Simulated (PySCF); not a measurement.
A drawing and its optimised geometry.

C3H15BGeN2. Drawn bonds (atoms numbered from 1): C1–C2, C2–B3, B3–N4, N4–C5, B3–N6, N6–Ge7, C1–H8, C1–H9, C1–H10, C2–H11, C2–H12, B3–H13, N4–H14, C5–H15, C5–H16, C5–H17, N6–H18, N6–H19, Ge7–H20, Ge7–H21, Ge7–H22.

Geometry after optimisation with GFN2-xTB (Å):

```
atom  x, y, z in Å
C1    -0.944    2.641    0.853
C2    -0.986    1.113    0.873
B3    -0.119    0.428   -0.318
N4    -0.171   -1.174   -0.153
C5    -0.980   -1.933   -1.093
N6     1.419    0.610   -0.115
Ge7    1.761   -1.596   -0.126
H8     0.075    3.004    0.984
H9    -1.311    3.011   -0.102
H10   -1.558    3.069    1.646
H11   -0.632    0.773    1.855
H12   -2.034    0.805    0.802
H13   -0.455    0.717   -1.421
H14   -0.529   -1.369    0.779
H15   -0.838   -3.008   -0.947
H16   -0.677   -1.677   -2.105
H17   -2.038   -1.692   -0.976
H18    1.846    1.175   -0.839
H19    1.625    1.074    0.763
H20    1.516   -3.135   -0.106
H21    2.517   -1.403    1.160
H22    2.500   -1.415   -1.416
```

Here a drawn bond counts as lost beyond 1.3 times the sum of covalent radii plus 0.1 Å; another pair counts as a new contact within 1.08 times that sum, or 1.2 times among H, C, N, O, F, S and Cl. Covalent radii used (Å): B 0.84, C 0.73, Ge 1.2, H 0.31, N 0.71.

Which drawn bonds no longer describe this geometry, and which new contacts appear?

No drawn bond is lost. New contacts: N4–Ge7 (1.98 Å; radii sum 1.91 Å). The tight-binding optimisation can itself be at fault, so a check at a higher level is due before the drawing is dismissed.

How long is each drawn bond in this geometry?

| drawn bond | length (Å) | over radii sum |
| --- | --- | --- |
| C1–C2 | 1.529 | 1.05 |
| C2–B3 | 1.624 | 1.03 |
| B3–N4 | 1.611 | 1.04 |
| N4–C5 | 1.454 | 1.01 |
| B3–N6 | 1.562 | 1.01 |
| N6–Ge7 | 2.233 | 1.17 |
| C1–H8 | 1.089 | 1.05 |
| C1–H9 | 1.088 | 1.05 |
| C1–H10 | 1.090 | 1.05 |
| C2–H11 | 1.098 | 1.06 |
| C2–H12 | 1.095 | 1.05 |
| B3–H13 | 1.189 | 1.03 |
| N4–H14 | 1.017 | 1.00 |
| C5–H15 | 1.094 | 1.05 |
| C5–H16 | 1.088 | 1.05 |
| C5–H17 | 1.091 | 1.05 |
| N6–H18 | 1.013 | 0.99 |
| N6–H19 | 1.014 | 0.99 |
| Ge7–H20 | 1.558 | 1.03 |
| Ge7–H21 | 1.504 | 1.00 |
| Ge7–H22 | 1.497 | 0.99 |

These are computed values.

Run time: the PBE0/pcSseg-1 NMR shielding run behind this (22 atoms in its input) needed 2.9 min (wall time) on one thread of Intel Xeon at 2.5 GHz, with a peak memory of 1 GiB. The host was shared with other jobs, which can slow a run.
